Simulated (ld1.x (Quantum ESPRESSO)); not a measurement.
# titanium (Ti): TM pseudisation with PBE, scalar-relativistic reference atom.

- Element: titanium (Ti)
- Generator: ld1.x (Quantum ESPRESSO) 7.5
- Type: norm-conserving Troullier–Martins (Kleinman–Bylander form)
- Functional: PBE
- Relativity: scalar-relativistic
- Frozen core: [Ne]
- Valence charge: 12
- Reference configuration: 3s2 3p6 3d2 4s1 4p1
- Partial waves: 3s (bound): rc 1.65 bohr; 3p (bound): rc 1.10 bohr; 3d (bound): rc 2.15 bohr
- Local potential: the d channel
- Core correction: none

Occupied shells without a wave of their own: 4p, 4s. They enter only through the test configuration that unscreens the potential.

Q: Estimate the cutoffs (Ry, on a coarse ladder) from which the occupation-weighted sum of valence levels, in a spherical-Bessel basis at the reference potential, stays within 10 and 1 mRy of its value at 400 Ry.

A: 80 Ry and 140 Ry.

Q: Does the potential have ghost states?

A: No extra level below or beside the all-electron valence levels (s, p, d, f tested).

Q: Tests: 3s2 3p6 3d2 4s2 4p0; 3s2 3p6 3d2 4s1 4p0; 3s2 3p6 3d2 4s0 4p0; 3s2 3p6 3d1 4s2 4p1; 3s2 3p6 3d2 4s0 4p1; 3s1 3p6 3d2 4s2 4p0; 3s2 3p5 3d2 4s2 4p0. Which has the largest error in its energy relative to the reference configuration, and how large is it?

A: 3s1 3p6 3d2 4s2 4p0, with +1698 meV (all-electron minus pseudo) on +66.58 eV.

Run time: the calculation behind this took 1.2 s on one thread (processor not recorded).
